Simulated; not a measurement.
**Molecular dynamics of C2H7O2Si, charge -1**

Input:

```yaml
crystal:
  periodic: [false, false, false]
  atoms:
    - { symbol: C, position_ang: [0.206627, -0.259217, -2.268155] }
    - { symbol: C, position_ang: [-0.244616, 0.316015, -0.83542] }
    - { symbol: O, position_ang: [-0.632972, 1.509055, -0.696894] }
    - { symbol: O, position_ang: [-0.034672, -0.542038, 0.149494] }
    - { symbol: H, position_ang: [0.192173, -1.401647, -2.235002] }
    - { symbol: H, position_ang: [1.212305, 0.038325, -2.462703] }
    - { symbol: H, position_ang: [-0.468877, -0.077556, -3.100551] }
    - { symbol: Si, position_ang: [0.180471, 0.048454, 2.078847] }
    - { symbol: H, position_ang: [-1.075763, 0.755456, 2.062398] }
    - { symbol: H, position_ang: [0.159778, -1.397396, 2.302231] }
    - { symbol: H, position_ang: [0.387076, 0.299853, 3.538958] }
    - { symbol: H, position_ang: [1.493894, 0.586043, 1.753839] }
total_charge: -1
magnetization:
  spin_polarized: true
basis:
  gaussian: { orbitals: STO-3G }
hamiltonian:
  xc: pbe0
md:
  timestep: 0.25
  n_steps: 250
  ensemble: nvt_langevin
  temperature: 1500.0
  initial_velocities: maxwell_boltzmann
  seed: 82609
  friction: 0.02
```

Command:

```bash
$ dft run input.yaml --threads 1 --pin off --max-ram 2048MiB --backend cpu --events-out ev --progress --plain --runs-dir out
```

It goes on from the last frame of an earlier run, with new velocities.

Output, in part (one step line in 3, the closing report, with atoms numbered from 0):

```
md step     0: t =     0.00 fs  T =  1375.0 K  F+E_penalty+E_count = -13972.68826161 eV  E_kin = 2.132790 eV  (27 SCF iters)
md step     3: t =     0.75 fs  T =  1214.9 K  F+E_penalty+E_count = -13972.63890989 eV  E_kin = 1.884524 eV  (31 SCF iters)
md step     6: t =     1.50 fs  T =  1167.2 K  F+E_penalty+E_count = -13972.51175405 eV  E_kin = 1.810445 eV  (25 SCF iters)
md step     9: t =     2.25 fs  T =  1176.1 K  F+E_penalty+E_count = -13972.37606878 eV  E_kin = 1.824215 eV  (25 SCF iters)
md step    12: t =     3.00 fs  T =  1123.6 K  F+E_penalty+E_count = -13972.27586316 eV  E_kin = 1.742852 eV  (31 SCF iters)
md step    15: t =     3.75 fs  T =  1041.4 K  F+E_penalty+E_count = -13972.17597605 eV  E_kin = 1.615368 eV  (24 SCF iters)
md step    18: t =     4.50 fs  T =  1157.2 K  F+E_penalty+E_count = -13972.05078772 eV  E_kin = 1.794884 eV  (31 SCF iters)
md step    21: t =     5.25 fs  T =  1141.4 K  F+E_penalty+E_count = -13971.95096493 eV  E_kin = 1.770426 eV  (31 SCF iters)
md step    24: t =     6.00 fs  T =  1020.1 K  F+E_penalty+E_count = -13971.85349437 eV  E_kin = 1.582276 eV  (25 SCF iters)
md step    27: t =     6.75 fs  T =   817.8 K  F+E_penalty+E_count = -13971.78266565 eV  E_kin = 1.268453 eV  (24 SCF iters)
md step    30: t =     7.50 fs  T =   844.9 K  F+E_penalty+E_count = -13971.75863450 eV  E_kin = 1.310565 eV  (26 SCF iters)
md step    33: t =     8.25 fs  T =   808.1 K  F+E_penalty+E_count = -13971.73353481 eV  E_kin = 1.253394 eV  (27 SCF iters)
md step    36: t =     9.00 fs  T =   792.7 K  F+E_penalty+E_count = -13971.64760542 eV  E_kin = 1.229583 eV  (26 SCF iters)
md step    39: t =     9.75 fs  T =   748.9 K  F+E_penalty+E_count = -13971.52796987 eV  E_kin = 1.161667 eV  (26 SCF iters)
md step    42: t =    10.50 fs  T =   693.2 K  F+E_penalty+E_count = -13971.42819588 eV  E_kin = 1.075159 eV  (25 SCF iters)
md step    45: t =    11.25 fs  T =   803.3 K  F+E_penalty+E_count = -13971.52385648 eV  E_kin = 1.245953 eV  (26 SCF iters)
md step    48: t =    12.00 fs  T =  1001.3 K  F+E_penalty+E_count = -13971.73094004 eV  E_kin = 1.553206 eV  (27 SCF iters)
md step    51: t =    12.75 fs  T =   982.4 K  F+E_penalty+E_count = -13971.89001866 eV  E_kin = 1.523769 eV  (33 SCF iters)
md step    54: t =    13.50 fs  T =   967.8 K  F+E_penalty+E_count = -13971.90360689 eV  E_kin = 1.501115 eV  (33 SCF iters)
md step    57: t =    14.25 fs  T =   939.1 K  F+E_penalty+E_count = -13971.78596027 eV  E_kin = 1.456669 eV  (32 SCF iters)
md step    60: t =    15.00 fs  T =   738.5 K  F+E_penalty+E_count = -13971.60372992 eV  E_kin = 1.145528 eV  (26 SCF iters)
md step    63: t =    15.75 fs  T =   762.9 K  F+E_penalty+E_count = -13971.50059509 eV  E_kin = 1.183356 eV  (26 SCF iters)
md step    66: t =    16.50 fs  T =   759.6 K  F+E_penalty+E_count = -13971.53670844 eV  E_kin = 1.178284 eV  (26 SCF iters)
md step    69: t =    17.25 fs  T =   982.9 K  F+E_penalty+E_count = -13971.73745309 eV  E_kin = 1.524567 eV  (26 SCF iters)
md step    72: t =    18.00 fs  T =  1311.3 K  F+E_penalty+E_count = -13972.01907882 eV  E_kin = 2.033913 eV  (32 SCF iters)
md step    75: t =    18.75 fs  T =  1340.6 K  F+E_penalty+E_count = -13972.22567422 eV  E_kin = 2.079415 eV  (32 SCF iters)
md step    78: t =    19.50 fs  T =  1274.1 K  F+E_penalty+E_count = -13972.23381464 eV  E_kin = 1.976293 eV  (32 SCF iters)
md step    81: t =    20.25 fs  T =  1237.4 K  F+E_penalty+E_count = -13972.06394477 eV  E_kin = 1.919337 eV  (32 SCF iters)
md step    84: t =    21.00 fs  T =  1018.9 K  F+E_penalty+E_count = -13971.80796124 eV  E_kin = 1.580453 eV  (32 SCF iters)
md step    87: t =    21.75 fs  T =  1013.8 K  F+E_penalty+E_count = -13971.52963049 eV  E_kin = 1.572554 eV  (32 SCF iters)
md step    90: t =    22.50 fs  T =   853.4 K  F+E_penalty+E_count = -13971.33654377 eV  E_kin = 1.323773 eV  (32 SCF iters)
md step    93: t =    23.25 fs  T =   822.6 K  F+E_penalty+E_count = -13971.27297113 eV  E_kin = 1.276022 eV  (26 SCF iters)
md step    96: t =    24.00 fs  T =   957.8 K  F+E_penalty+E_count = -13971.29427267 eV  E_kin = 1.485651 eV  (32 SCF iters)
md step    99: t =    24.75 fs  T =  1043.3 K  F+E_penalty+E_count = -13971.34000346 eV  E_kin = 1.618286 eV  (32 SCF iters)
md step   102: t =    25.50 fs  T =  1065.5 K  F+E_penalty+E_count = -13971.40857163 eV  E_kin = 1.652657 eV  (32 SCF iters)
md step   105: t =    26.25 fs  T =  1129.0 K  F+E_penalty+E_count = -13971.49371334 eV  E_kin = 1.751187 eV  (32 SCF iters)
md step   108: t =    27.00 fs  T =  1226.3 K  F+E_penalty+E_count = -13971.59786200 eV  E_kin = 1.902203 eV  (32 SCF iters)
md step   111: t =    27.75 fs  T =  1210.2 K  F+E_penalty+E_count = -13971.61788894 eV  E_kin = 1.877188 eV  (31 SCF iters)
md step   114: t =    28.50 fs  T =  1232.6 K  F+E_penalty+E_count = -13971.54227232 eV  E_kin = 1.911856 eV  (31 SCF iters)
md step   117: t =    29.25 fs  T =  1241.3 K  F+E_penalty+E_count = -13971.39978475 eV  E_kin = 1.925456 eV  (31 SCF iters)
md step   120: t =    30.00 fs  T =  1191.2 K  F+E_penalty+E_count = -13971.35191898 eV  E_kin = 1.847755 eV  (31 SCF iters)
md step   123: t =    30.75 fs  T =  1311.3 K  F+E_penalty+E_count = -13971.49280779 eV  E_kin = 2.033990 eV  (30 SCF iters)
md step   126: t =    31.50 fs  T =  1365.8 K  F+E_penalty+E_count = -13971.69564441 eV  E_kin = 2.118497 eV  (31 SCF iters)
md step   129: t =    32.25 fs  T =  1483.2 K  F+E_penalty+E_count = -13971.87012577 eV  E_kin = 2.300653 eV  (31 SCF iters)
md step   132: t =    33.00 fs  T =  1524.9 K  F+E_penalty+E_count = -13971.96144187 eV  E_kin = 2.365262 eV  (31 SCF iters)
md step   135: t =    33.75 fs  T =  1467.7 K  F+E_penalty+E_count = -13971.98376219 eV  E_kin = 2.276627 eV  (31 SCF iters)
md step   138: t =    34.50 fs  T =  1548.9 K  F+E_penalty+E_count = -13971.95762142 eV  E_kin = 2.402549 eV  (31 SCF iters)
md step   141: t =    35.25 fs  T =  1623.7 K  F+E_penalty+E_count = -13971.89697435 eV  E_kin = 2.518524 eV  (31 SCF iters)
md step   144: t =    36.00 fs  T =  1514.0 K  F+E_penalty+E_count = -13971.77535557 eV  E_kin = 2.348427 eV  (32 SCF iters)
md step   147: t =    36.75 fs  T =  1387.0 K  F+E_penalty+E_count = -13971.64349798 eV  E_kin = 2.151457 eV  (32 SCF iters)
md step   150: t =    37.50 fs  T =  1355.3 K  F+E_penalty+E_count = -13971.51944058 eV  E_kin = 2.102212 eV  (32 SCF iters)
md step   153: t =    38.25 fs  T =  1259.2 K  F+E_penalty+E_count = -13971.41039415 eV  E_kin = 1.953129 eV  (32 SCF iters)
md step   156: t =    39.00 fs  T =  1173.5 K  F+E_penalty+E_count = -13971.38244502 eV  E_kin = 1.820252 eV  (32 SCF iters)
md step   159: t =    39.75 fs  T =  1202.9 K  F+E_penalty+E_count = -13971.39558277 eV  E_kin = 1.865836 eV  (32 SCF iters)
md step   162: t =    40.50 fs  T =  1029.4 K  F+E_penalty+E_count = -13971.41686324 eV  E_kin = 1.596743 eV  (33 SCF iters)
md step   165: t =    41.25 fs  T =  1111.0 K  F+E_penalty+E_count = -13971.47961099 eV  E_kin = 1.723311 eV  (32 SCF iters)
md step   168: t =    42.00 fs  T =  1178.1 K  F+E_penalty+E_count = -13971.53842228 eV  E_kin = 1.827427 eV  (31 SCF iters)
md step   171: t =    42.75 fs  T =  1282.4 K  F+E_penalty+E_count = -13971.54088243 eV  E_kin = 1.989201 eV  (28 SCF iters)
md step   174: t =    43.50 fs  T =  1272.0 K  F+E_penalty+E_count = -13971.50588125 eV  E_kin = 1.973041 eV  (31 SCF iters)
md step   177: t =    44.25 fs  T =  1401.8 K  F+E_penalty+E_count = -13971.51827219 eV  E_kin = 2.174350 eV  (31 SCF iters)
md step   180: t =    45.00 fs  T =  1482.5 K  F+E_penalty+E_count = -13971.63468507 eV  E_kin = 2.299552 eV  (31 SCF iters)
md step   183: t =    45.75 fs  T =  1576.4 K  F+E_penalty+E_count = -13971.76754745 eV  E_kin = 2.445217 eV  (31 SCF iters)
md step   186: t =    46.50 fs  T =  1654.4 K  F+E_penalty+E_count = -13971.80849232 eV  E_kin = 2.566105 eV  (31 SCF iters)
md step   189: t =    47.25 fs  T =  1568.9 K  F+E_penalty+E_count = -13971.70561790 eV  E_kin = 2.433612 eV  (27 SCF iters)
md step   192: t =    48.00 fs  T =  1457.1 K  F+E_penalty+E_count = -13971.51011788 eV  E_kin = 2.260177 eV  (31 SCF iters)
md step   195: t =    48.75 fs  T =  1281.1 K  F+E_penalty+E_count = -13971.31063531 eV  E_kin = 1.987180 eV  (32 SCF iters)
md step   198: t =    49.50 fs  T =  1292.7 K  F+E_penalty+E_count = -13971.22898974 eV  E_kin = 2.005199 eV  (32 SCF iters)
md step   201: t =    50.25 fs  T =  1420.9 K  F+E_penalty+E_count = -13971.20010399 eV  E_kin = 2.203968 eV  (32 SCF iters)
md step   204: t =    51.00 fs  T =  1343.9 K  F+E_penalty+E_count = -13971.27644395 eV  E_kin = 2.084625 eV  (32 SCF iters)
md step   207: t =    51.75 fs  T =  1503.5 K  F+E_penalty+E_count = -13971.48235329 eV  E_kin = 2.332139 eV  (32 SCF iters)
md step   210: t =    52.50 fs  T =  1566.4 K  F+E_penalty+E_count = -13971.68164565 eV  E_kin = 2.429610 eV  (32 SCF iters)
md step   213: t =    53.25 fs  T =  1548.4 K  F+E_penalty+E_count = -13971.67987204 eV  E_kin = 2.401823 eV  (32 SCF iters)
md step   216: t =    54.00 fs  T =  1347.1 K  F+E_penalty+E_count = -13971.44663787 eV  E_kin = 2.089457 eV  (33 SCF iters)
md step   219: t =    54.75 fs  T =  1333.8 K  F+E_penalty+E_count = -13971.29175542 eV  E_kin = 2.068949 eV  (32 SCF iters)
md step   222: t =    55.50 fs  T =  1285.8 K  F+E_penalty+E_count = -13971.32062603 eV  E_kin = 1.994376 eV  (34 SCF iters)
md step   225: t =    56.25 fs  T =  1481.9 K  F+E_penalty+E_count = -13971.43777046 eV  E_kin = 2.298669 eV  (33 SCF iters)
md step   228: t =    57.00 fs  T =  1485.0 K  F+E_penalty+E_count = -13971.44950497 eV  E_kin = 2.303367 eV  (33 SCF iters)
md step   231: t =    57.75 fs  T =  1483.9 K  F+E_penalty+E_count = -13971.39077207 eV  E_kin = 2.301744 eV  (32 SCF iters)
md step   234: t =    58.50 fs  T =  1516.5 K  F+E_penalty+E_count = -13971.34892618 eV  E_kin = 2.352302 eV  (32 SCF iters)
md step   237: t =    59.25 fs  T =  1627.0 K  F+E_penalty+E_count = -13971.35934670 eV  E_kin = 2.523628 eV  (32 SCF iters)
md step   240: t =    60.00 fs  T =  1702.8 K  F+E_penalty+E_count = -13971.43179546 eV  E_kin = 2.641291 eV  (32 SCF iters)
md step   243: t =    60.75 fs  T =  1705.1 K  F+E_penalty+E_count = -13971.52972261 eV  E_kin = 2.644866 eV  (32 SCF iters)
md step   246: t =    61.50 fs  T =  1737.2 K  F+E_penalty+E_count = -13971.61806653 eV  E_kin = 2.694609 eV  (32 SCF iters)
md step   249: t =    62.25 fs  T =  1786.0 K  F+E_penalty+E_count = -13971.64098904 eV  E_kin = 2.770358 eV  (32 SCF iters)
md step   250: t =    62.50 fs  T =  1758.7 K  F+E_penalty+E_count = -13971.62648941 eV  E_kin = 2.727930 eV  (28 SCF iters)
Total energy: -13971.62650686 eV, -513.4478038183 hartree
Atom 0 at    -0.154695    -0.389653    -2.346773 Å, force     1.464451     0.717133     0.358404 eV/Å
Atom 1 at    -0.218848     0.338786    -0.841432 Å, force     1.325258    -1.264563     0.505176 eV/Å
Atom 2 at    -0.385782     1.593431    -0.787011 Å, force    -0.529025    -0.193025    -0.737004 eV/Å
Atom 3 at     0.183504    -0.439661     0.174719 Å, force    -0.305027     0.270934    -0.766891 eV/Å
Atom 4 at    -0.974332    -0.847479    -2.849884 Å, force    -2.661364     0.811192    -0.130020 eV/Å
Atom 5 at     0.492493    -1.250844    -2.585119 Å, force     1.447595     0.538877     1.355321 eV/Å
Atom 6 at     0.216273     0.491918    -2.892819 Å, force    -0.258924    -0.583743    -0.828051 eV/Å
Atom 7 at     0.049795     0.439281     1.961094 Å, force     1.006191     0.294594     0.572151 eV/Å
Atom 8 at    -1.249552     0.872011     1.401057 Å, force     0.527636     0.791623     1.285213 eV/Å
Atom 9 at    -0.257522    -0.970702     2.315113 Å, force     0.727956     0.462705     0.355882 eV/Å
Atom 10 at     0.188010     0.961656     3.475657 Å, force    -1.011612    -0.538260    -1.884407 eV/Å
Atom 11 at     1.395564     1.206053     1.635627 Å, force    -1.733134    -1.307468    -0.085776 eV/Å
Dipole moment:    -0.032586    -0.235836    -0.628422 e Å
```

All steps were run. A run of 0.062 ps of so small a system gives no equilibrium averages. Limits of this set-up: minimal basis, an anion without diffuse functions, the dipole of an ion depends on the origin.

The same pairs are bonded in the first frame and the last. Pairs count as bonded within 1.25 times the sum of covalent radii (0.12 Å more for H–H).

Last frame:

```xyz
12
Properties=species:S:1:pos:R:3
C -0.155 -0.390 -2.347
C -0.219 0.339 -0.841
O -0.386 1.593 -0.787
O 0.183 -0.440 0.175
H -0.974 -0.848 -2.850
H 0.492 -1.251 -2.585
H 0.216 0.492 -2.893
Si 0.050 0.439 1.961
H -1.250 0.872 1.401
H -0.258 -0.971 2.315
H 0.188 0.962 3.476
H 1.396 1.206 1.636
```

Run time: 8.1 min on 1 thread of Intel(R) Xeon(R) 6975P-C (Granite Rapids), on a shared host, peak memory 0.15 GiB.
